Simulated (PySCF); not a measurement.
**Property card for C4H14N2Sn2 (cyclo-(Me2SnNH)2)**

Cyclo-(Me2SnNH)2, C4H14N2Sn2.
Structure used (PBE0-D3(BJ)/def2-SVP), in Å, numbered top down from 1:
```xyz
22
C4H14N2Sn2 angstrom
Sn    -0.498    0.119    1.452
C     -2.137    1.387    2.039
C      0.356   -0.944    3.117
N      0.859    1.056    0.211
Sn     0.486   -0.126   -1.440
C     -0.375    0.949   -3.093
C      2.119   -1.385   -2.060
N     -0.862   -1.066   -0.195
H     -3.060    0.796    2.130
H     -1.928    1.868    3.005
H     -2.276    2.161    1.271
H      1.044   -1.712    2.739
H     -0.437   -1.428    3.706
H      0.907   -0.252    3.771
H      1.809    1.258    0.515
H      0.415    1.449   -3.672
H     -1.073    1.705   -2.708
H     -0.916    0.259   -3.758
H      2.984   -0.771   -2.351
H      2.403   -2.042   -1.227
H      1.818   -2.000   -2.920
H     -1.800   -1.327   -0.490
```

From PBE0-D3(BJ)/def2-SVP geometry optimisation, gas phase, def2 core potentials past Kr (PySCF):

```
Rotational constants A, B, C : 1.813, 0.459, 0.408 GHz
```

From wB97X-D/def2-SVPD ground state and vertical TDDFT (core frozen in the response) (PySCF):

```
Dipole moment                                          : 0.07 D
HOMO energy                                            : -7.88 eV
LUMO energy                                            : 1.36 eV
HOMO–LUMO gap                                          : 9.24 eV
Lowest singlet excitation                              : 5.05 eV (245 nm, f = 0.000)
Strongest line among the 10 lowest singlet transitions : S9 at 6.97 eV (178 nm, f = 0.556)
Lowest triplet excitation (Tamm–Dancoff)               : 4.75 eV
Static isotropic polarisability                        : 142.2 au
```

From B3LYP/pcSseg-1 (def2-TZVP on Sn) ground state and GIAO shieldings (PySCF):

```
13C chemical shifts (computed TMS as zero) by class         : 2.4 (C2/C3/C6/C7) ppm
1H chemical shifts (computed TMS as zero) by class          : 0.45 (H9/H10/H11/H12/H13/H14/H16/H17/H18/H19/H20/H21), 0.04 (H15/H22) ppm
Isotropic shieldings of nuclei other than C and H, by class : 214 (N4/N8) ppm
```

Monoisotopic mass (most abundant isotopes): 329.9201 u.

No computed singlet falls in the visible range (750 to 380 nm, 1.65 to 3.26 eV); S1 lies 1.79 eV above its blue end. The largest Löwdin shares of the HOMO are 0.29 on N8, 0.26 on N4, 0.07 on Sn5 and 0.07 on Sn1. The vertical singlet–triplet gap S1 − T1 is 0.30 eV (TDDFT singlet less Tamm–Dancoff triplet; S1: HOMO→LUMO+1, weight 0.77; T1: HOMO→LUMO, weight 0.55). S1 lies 4.19 eV below the HOMO–LUMO gap; its leading configuration is HOMO→LUMO+1, weight 0.77. The 10 singlets span 5.05 to 7.04 eV, and their oscillator strengths add up to 0.77. The principal polarisabilities are 110.2, 146.5 and 169.8 au; their mean is the isotropic value.

Atoms past krypton carry effective core potentials; spin–orbit coupling is left out. Atoms bound to Sn lack the heavy atom's spin–orbit term in their shielding, so their NMR values are less reliable. NMR classes are plain means over equivalent atoms (diastereotopic ones count apart unless rotation or inversion swaps them), as if these changed places fast; in this geometry the members of some classes differ.

One conformer stands for the species.

Wall-clock times with 22 atoms in the input: B3LYP/pcSseg-1 Sn:def2-TZVP NMR shielding, 47 s; TDDFT wB97X-D/def2-SVPD, 1.7 min; PBE0-D3(BJ)/def2-SVP geometry optimisation, 3 min. They ran on one thread of AMD EPYC 9R45. The times give a sense of scale, and aren't a controlled comparison. The hosts were shared, so the times are rough.
